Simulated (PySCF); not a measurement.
Species: C6H16N2Si.
Numbering: `[CH3:1][N:2]([SiH3:3])[N:4]1[CH2:5][CH2:6][CH2:7][CH2:8][CH2:9]1`

Structure used (GFN2-xTB), in Å, numbered top down from 1:
```xyz
25
C6H16N2Si angstrom
C     -2.212   -1.467    0.607
N     -1.640   -0.199    0.214
Si    -2.460    1.292    0.494
N     -0.241   -0.322    0.063
C      0.524    0.236    1.159
C      1.973   -0.230    1.042
C      2.555    0.212   -0.296
C      1.667   -0.303   -1.425
C      0.233    0.174   -1.213
H     -3.296   -1.399    0.572
H     -1.912   -1.758    1.620
H     -1.877   -2.240   -0.086
H     -3.853    1.018    0.150
H     -2.390    1.810    1.872
H     -1.860    2.283   -0.398
H      0.085   -0.121    2.094
H      0.485    1.341    1.160
H      2.558    0.174    1.870
H      1.995   -1.319    1.102
H      2.597    1.303   -0.335
H      3.571   -0.170   -0.409
H      2.032    0.047   -2.392
H      1.679   -1.394   -1.425
H      0.201    1.276   -1.262
H     -0.426   -0.222   -1.989
```

Probes without a nucleus sit at each ring's centroid and 1 Å off its mean plane on both sides; NICS is minus the shielding there, NICSzz its component along the normal. Level: GIAO PBE0/pcSseg-1 (PySCF, non-relativistic, gas phase) on the GFN2-xTB geometry, one conformer.

Ring bond lengths (Å), with Mayer bond orders in brackets: N4–C5 1.450 (0.93), C5–C6 1.526 (1.04), C6–C7 1.525 (1.04), C7–C8 1.525 (1.04), C8–C9 1.527 (1.04), C9–N4 1.449 (0.93).

What do the NICS probes read (ppm)?

| ring | type | NICS(0) | NICS(1), two faces | NICS(1)zz, two faces | rms pucker (Å) | centre to ring atoms, mean (Å) |
| --- | --- | --- | --- | --- | --- | --- |
| N4–C5–C6–C7–C8–C9 | 6-membered ring with N; formal bonds all single | -4.6 | -3.0 / -3.0 | 2.4 / 1.8 | 0.25 | 1.44 |

What can be read from them?

- N4–C5–C6–C7–C8–C9: mean NICS(1)zz 2.1 ppm, near zero. C5, C6, C7, C8, C9 have four or more neighbours, so the value isn't read as a sign of a π ring current.

What are the shieldings of the ring atoms and their hydrogens in the same run (means over atoms taken as equivalent)?

```csv
atoms,environment,σ isotropic (ppm),"principal values of the symmetric part, first atom (ppm)"
N4,hydrazine nitrogen,155.3,"110.8, 129.6, 225.7"
C5 (×2),sp3 carbon bound to nitrogen,129.3,"110.4, 123.5, 154.3"
C6 (×2),ring CH2 carbon,155.3,"150.4, 156.2, 159.2"
C7,ring CH2 carbon,158.6,"153.7, 156.2, 165.8"
H16 (×4),methylene hydrogen,28.97,"24.2, 28.8, 32.5"
H18 (×4),methylene hydrogen,30.08,"25.1, 27.8, 37.3"
H20 (×2),methylene hydrogen,30.42,"27.7, 28.0, 36.6"
```

Timing: the PBE0/pcSseg-1 NMR shielding run behind this (25 atoms in its input) took 53 s (wall time) on one thread of Arm Neoverse V1, with a peak memory of 1.2 GiB. The host was shared, so the time is rough.
